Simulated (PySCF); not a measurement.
Compound: C5H10F2OSi.
Z-matrix (Å and degrees, PBE0-D3(BJ)/def2-SVP geometry), rows numbered from 1:
```
F 
C   1  1.3575
F   2  1.3575  1  106.73
C   2  1.5056  1  110.82  3  -120.82
C   4  1.5387  2  112.51  1    65.38
O   5  1.4002  4  112.74  2   173.70
C   6  1.4033  5  115.40  4    73.64
C   7  1.5310  6  113.37  5   -71.99
Si  8  1.8839  7  109.66  6    55.75
H   2  1.1049  1  107.89  3   115.27
H   4  1.1048  2  107.01  1  -177.05
H   5  1.1092  4  109.72  2   -62.34
H   5  1.0998  4  109.51  2    55.06
H   7  1.1011  6  105.85  5   166.83
H   7  1.1103  6  110.01  5    51.51
H   8  1.1030  7  109.43  6   -64.05
H   8  1.1022  7  110.14  6   178.38
H   9  1.4957  4  111.43  2   -68.79
H   9  1.4943  4  110.17  2    52.46
```

The calculation used TDDFT PBE0/def2-SVPD, vertical, gas phase, core orbitals frozen in the response (PySCF).

Question: Predict the UV-vis stick spectrum at this level.

Answer: 

```json
{"state": "S1", "E (eV)": "7.00", "λ (nm)": "177.1", "f": "0.0047", "|μ| (D)": "0.42", "main configurations (H = HOMO, L = LUMO)": "H→L (92%)"}
{"state": "S2", "E (eV)": "7.18", "λ (nm)": "172.6", "f": "0.012", "|μ| (D)": "0.66", "main configurations (H = HOMO, L = LUMO)": "H→L+1 (93%)"}
{"state": "S3", "E (eV)": "7.57", "λ (nm)": "163.8", "f": "0.0056", "|μ| (D)": "0.44", "main configurations (H = HOMO, L = LUMO)": "H→L+2 (51%), H→L+3 (36%)"}
{"state": "S4", "E (eV)": "7.80", "λ (nm)": "159.0", "f": "0.019", "|μ| (D)": "0.80", "main configurations (H = HOMO, L = LUMO)": "H→L+3 (55%), H→L+2 (21%), H→L+4 (19%)"}
{"state": "S5", "E (eV)": "7.84", "λ (nm)": "158.1", "f": "0.014", "|μ| (D)": "0.68", "main configurations (H = HOMO, L = LUMO)": "H-1→L (88%)"}
{"state": "S6", "E (eV)": "7.92", "λ (nm)": "156.6", "f": "0.010", "|μ| (D)": "0.58", "main configurations (H = HOMO, L = LUMO)": "H→L+4 (68%), H→L+2 (19%)"}
{"state": "S7", "E (eV)": "8.01", "λ (nm)": "154.8", "f": "0.027", "|μ| (D)": "0.95", "main configurations (H = HOMO, L = LUMO)": "H-1→L+1 (78%), H-2→L (11%)"}
{"state": "S8", "E (eV)": "8.05", "λ (nm)": "154.1", "f": "0.029", "|μ| (D)": "0.97", "main configurations (H = HOMO, L = LUMO)": "H→L+5 (83%)"}
{"state": "S9", "E (eV)": "8.09", "λ (nm)": "153.3", "f": "0.024", "|μ| (D)": "0.88", "main configurations (H = HOMO, L = LUMO)": "H-2→L (74%), H→L+5 (8%)"}
{"state": "S10", "E (eV)": "8.23", "λ (nm)": "150.6", "f": "0.024", "|μ| (D)": "0.88", "main configurations (H = HOMO, L = LUMO)": "H-2→L+1 (72%), H→L+6 (14%)"}
```

Triplets (Tamm–Dancoff): T1 6.86 eV, H→L (89%); T2 7.07 eV, H→L+1 (90%); T3 7.38 eV, H→L+3 (36%), H→L+2 (29%), H→L+4 (9%); T4 7.41 eV, H-1→L (53%), H-1→L+1 (30%).

The lowest singlet comes at 177 nm (676 kJ/mol) in the vacuum ultraviolet; it is very weak; its leading configuration is HOMO→LUMO (92%). The largest oscillator strength of a single state is 0.029. Löwdin shares by element: HOMO oxygen 52%, carbon 25% or more (atoms not listed hold the other 24%); LUMO silicon 26%, hydrogen 18% or more, carbon 12% or more (atoms not listed hold the other 44%). Weighted by f, the mean energy of these states is 7.91 eV. Orbital energies (eV): HOMO-3 -9.48, HOMO-2 -8.76, HOMO-1 -8.59, HOMO -7.69, LUMO 0.41, LUMO+1 0.53, LUMO+2 1.01. Of the 10 states listed, 8 reach f = 0.01 and none stays under 0.0005. The vertical ionisation energy (ΔSCF) is 9.61 eV, 1.38 eV above S10. The window holds the lowest 10 singlets.

One conformer stands for the species.

Without π bonds the low states are Rydberg-like; a valence basis with one diffuse set may place them up to an eV too high.

The TDDFT PBE0/def2-SVPD run behind this (19 atoms in its input) took 20 min of wall time on one thread of Intel Xeon at 2.5 GHz, with a peak memory of 1.2 GiB. The host was shared, so the time is rough.
